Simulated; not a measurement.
All-electron atom: At in [Xe] 4f14 5d8 6s2 6p5 6d2 (not the ground configuration).

Calculated with a radial shooting solver on a logarithmic mesh with Libxc functionals: Dirac Kohn-Sham, revPBE, spin-unpolarised, spherical densities, finite nucleus; open shells fill j = l - 1/2 first; Fermi nuclear charge, rms radius 5.5391 fm.

Energy parts (eV):
| part | energy |
|---|---|
| total | -623593.50 |
| kinetic | 735237.65 |
| electron-nucleus | -1584292.75 |
| Hartree | 236753.75 |
| exchange-correlation | -11292.15 |

Orbitals (lengths in bohr, moments of r in powers of bohr; r(90%) holds 90 % of the orbital's charge):
orbital  occ.  eigenvalue (eV)   <1/r>  r(90%)       <r^4>
1s1/2       2        -95693.63   107.1  0.0281   2.957e-07
2s1/2       2        -17350.42   26.67   0.100  0.00004169
2p1/2       2        -16694.19   26.63  0.0872  0.00002434
2p3/2       4        -14094.67   20.80  0.0995  0.00004102
3s1/2       2        -4248.123   9.767   0.244    0.001496
3p1/2       2        -3949.013   9.681   0.235    0.001286
3p3/2       4        -3362.955   8.150   0.259    0.001885
3d3/2       4        -2873.183   8.051   0.233    0.001222
3d5/2       6        -2749.920   7.719   0.239    0.001368
4s1/2       2        -1015.703   4.163   0.521     0.03194
4p1/2       2        -884.0723   4.055   0.527     0.03328
4p3/2       4        -737.6899   3.526   0.576     0.04768
4d3/2       4        -523.6390   3.335   0.595     0.05324
4d5/2       6        -496.3271   3.219   0.610     0.05909
4f5/2       6        -217.3821   2.908   0.652     0.07801
4f7/2       8        -210.8753   2.864   0.661     0.08234
5s1/2       2        -204.3089   1.779    1.11      0.6744
5p1/2       2        -156.9045   1.665    1.18      0.8602
5p3/2       4        -126.4408   1.476    1.30       1.254
5d3/2       4         -57.9145   1.235    1.57       2.642
5d5/2       4         -53.6926   1.193    1.62       2.985
6s1/2       2         -29.0068  0.7186    2.61       20.17
6p1/2       2         -16.9272  0.6176    3.05       37.69
6p3/2       3         -12.6758  0.5424    3.44       61.15
6d3/2       2          -1.0440  0.2721    8.10        1986
6d5/2       0          -0.8877  0.2531    8.78        2716

The highest occupied level is 6d3/2 at -1.044 eV. Summed over all electrons, <r^2> = 120.1 bohr^2, which gives a Langevin (diamagnetic) susceptibility term of -95.1 x 10^-6 cm^3/mol. The density falls to 0.001 e/bohr^3 at r = 5.16 bohr.

Timing: the calculation behind this took 0.24 s of wall time on one thread of Arm Neoverse N1. The host was shared with other jobs.
